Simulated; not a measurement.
Consider the homolysis of the C–O bond: `C=CCOC(F)(F)F` → `F[C](F)F`• + `C=CC[O]`•.

Calculated with an electronic-structure code (gas phase, PBE0-D4/def2-TZVP geometries, no zero-point term in ΔE). CCSD(T)/CBS adds triple-zeta CCSD(T) − MP2 to the extrapolated MP2 energy (def2 sets, frozen cores). DFT in def2-TZVPP. B3LYP here is the variant with VWN-RPA as its local correlation; programs differ in this. Open shells (•) are unrestricted, without spin–orbit coupling. Each species was taken in one conformer, which may not be the lowest.

```
             level  ΔE (eV)  difference from CCSD(T)/CBS
            PBE-D4     4.36                        -0.40
         r2SCAN-D4     4.30                        -0.46
           PBE0-D4     4.43                        -0.33
          B3LYP-D4     4.31                        -0.45
           ωB97X-V     4.60                        -0.16
           ωB97M-V     4.69                        -0.07
            B2PLYP     4.43                        -0.33
               PBE     4.26                        -0.50
            r2SCAN     4.27                        -0.49
              PBE0     4.34                        -0.42
             B3LYP     4.15                        -0.61
     HF/def2-TZVPP     3.13                        -1.63
    MP2/def2-TZVPP     5.03                         0.27
SCS-MP2/def2-TZVPP     4.89                         0.13
   CCSD/def2-TZVPP     4.52                        -0.24
CCSD(T)/def2-TZVPP     4.64                        -0.12
     HF/def2-QZVPP     3.11                        -1.65
    MP2/def2-QZVPP     5.09                         0.33
SCS-MP2/def2-QZVPP     4.96                         0.20
      HF/CBS(def2)     3.11                        -1.65
     MP2/CBS(def2)     5.15                         0.39
    CCSD/CBS(def2)     4.64                        -0.12
       CCSD(T)/CBS     4.76                            0
```

Largest T1 diagnostic among the species: 0.020.

In def2-TZVPP, CCSD(T) changes the Hartree–Fock value by +1.52 eV (the triples alone add +0.12 eV) and MP2 changes it by +1.90 eV; breaking electron pairs costs correlation energy, which Hartree–Fock lacks. The D4 term adds +0.15 eV with B3LYP and +0.09 eV with PBE0; it sums over pairs of atoms, weighted by their polarisabilities, and B3LYP, whose exchange is more repulsive, gets the larger term.

CCSD(T)/CBS has its own doubt, a few kJ/mol and more with outer-core shells, so smaller differences from it don't rank the levels.

Wall-clock times of runs on species here (4 to 13 atoms): B3LYP-D4/def2-TZVPP single point (3 runs), 1.9 to 8.5 s each on 2 to 4 threads, plus one NVIDIA H100 GPU for one of the runs; r2SCAN-D4/def2-TZVPP single point (3 runs), 3.4 to 14 s each on 2 to 4 threads, plus one NVIDIA H100 GPU for one of the runs; B97M-V/def2-TZVPP single point (2 runs), 4.8 to 19 s each on 2 to 4 threads; PBE0-D4/def2-TZVP vibrational analysis (2 runs), 20 to 88 s each on 2 to 4 threads. The processor was AMD EPYC 7R13 (where recorded). Some hosts and some GPUs were shared, so the times are rough. The program was a development build.
